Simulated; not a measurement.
F$_{2}$Lu, doublet, geometry from GFN2-xTB (such geometries of metal compounds can be far from the true shape) (the multiplicity is a formal guess) (core potentials on Lu).

Input for the program:
Input:
```yaml
crystal:
  periodic: [false, false, false]
  atoms:
    - {symbol: Lu, position_ang: [0.23264326, 0.13933070, 0.05018340]}
    - {symbol: F, position_ang: [-1.27765003, 0.41758337, -1.21429597]}
    - {symbol: F, position_ang: [-0.55764682, -1.51674781, 0.81840471]}
basis:
  gaussian:
    orbitals: def2-SVP
hamiltonian:
  xc: pbe
magnetization: {spin_polarized: true, initial_magnetization: 1}
scf: {lower_state_search: off}
```

Q: Give the total energy at the level PBE/def2-SVP run with an electronic-structure code.

A: -1436.0019 Eh

Q: What <S^2> does PBE/def2-SVP give?

A: 0.751
